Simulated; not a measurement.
Values are calculated unless marked as measured or tabulated.
All-electron atom: the rutherfordium ion Rf2+ in [Rn] 5f14 7s2.

Code: a radial shooting solver on a logarithmic mesh with Libxc functionals. Model: scalar-relativistic Kohn-Sham, LDA (Slater exchange, Perdew-Wang correlation), spin-polarised, spherical densities, point nucleus; hard spherical wall at 12 bohr.

Energy parts (eV):
total: -1047789.34
kinetic: 1321537.87
electron-nucleus: -2733660.15
Hartree: 379969.90
exchange-correlation: -15636.96

Orbitals (lengths in bohr, moments of r in powers of bohr; r(max) is where P^2 peaks):
| orbital | occ. | eigenvalue (eV) | r(max) | <r^2> |
|---|---|---|---|---|
| 1s | 2 | -158220.2 | 0.006315 | 0.0001799 |
| 2s | 2 | -31107.31 | 0.03935 | 0.002646 |
| 2p | 6 | -24422.58 | 0.03522 | 0.002578 |
| 3s | 2 | -8162.816 | 0.1127 | 0.01707 |
| 3p | 6 | -6359.873 | 0.1191 | 0.01951 |
| 3d | 10 | -5107.553 | 0.09803 | 0.01646 |
| 4s | 2 | -2237.585 | 0.2498 | 0.07693 |
| 4p | 6 | -1653.160 | 0.2741 | 0.09400 |
| 4d | 10 | -1176.196 | 0.2765 | 0.1014 |
| 4f | 14 | -706.1082 | 0.2348 | 0.09412 |
| 5s | 2 | -545.2983 | 0.5037 | 0.3068 |
| 5p | 6 | -355.1353 | 0.5694 | 0.4037 |
| 5d | 10 | -188.2650 | 0.6318 | 0.5377 |
| 5f | 14 | -36.4600 | 0.7422 | 1.054 |
| 6s | 2 | -96.9015 | 1.043 | 1.439 |
| 6p | 6 | -52.2176 | 1.278 | 2.337 |
| 6d | 0 | -18.5905 | 1.814 | 5.697 |
| 6f | 0 | -4.7699 | 4.725 | 31.81 |
| 7s | 2 | -20.7169 | 2.523 | 8.758 |
| 7p | 0 | -12.8995 | 3.355 | 15.25 |

The highest occupied level is 7s at -20.717 eV. Summed over all electrons, <r^2> = 60.97 bohr^2, which gives a Langevin (diamagnetic) susceptibility term of -48.3 x 10^-6 cm^3/mol.

The calculation behind this took 0.4 s on one thread (processor not recorded).
